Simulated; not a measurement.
Cf II, configuration [Rn] 5f9 7s2 (not the ground configuration). Calculated with a radial shooting solver on a logarithmic mesh with Libxc functionals: scalar-relativistic Kohn-Sham, PBE, spin-unpolarised, spherical densities, point nucleus.

Unscreened Slater integrals over Kohn-Sham orbitals (cm^-1).

F0(7s,7s): 58485
F0(7s,5f): 73916
G3(7s,5f): 4159.0
F0(7s,6p): 71382
G1(7s,6p): 7519.2
F0(7s,6s): 73140
G0(7s,6s): 2876.8
F0(5f,5f): 176380
F2(5f,5f): 87027
F4(5f,5f): 56661
F6(5f,5f): 41548
F0(5f,6p): 138650
F2(5f,6p): 60608
G2(5f,6p): 39380
G4(5f,6p): 29060
F0(5f,6s): 161450
G3(5f,6s): 50179
F0(6p,6p): 122310
F2(6p,6p): 66781
F0(6p,6s): 134510
G1(6p,6s): 82132
F0(6s,6s): 153180

Derived for the open shells (J is the average intra-shell exchange parameter used in DFT+U). 5f: F4/F2 = 0.651, F6/F2 = 0.477, J = (286 F2 + 195 F4 + 250 F6)/6435 = 7199 cm^-1.

Timing: the run behind this took 0.28 s (wall time) on one thread (processor not recorded).
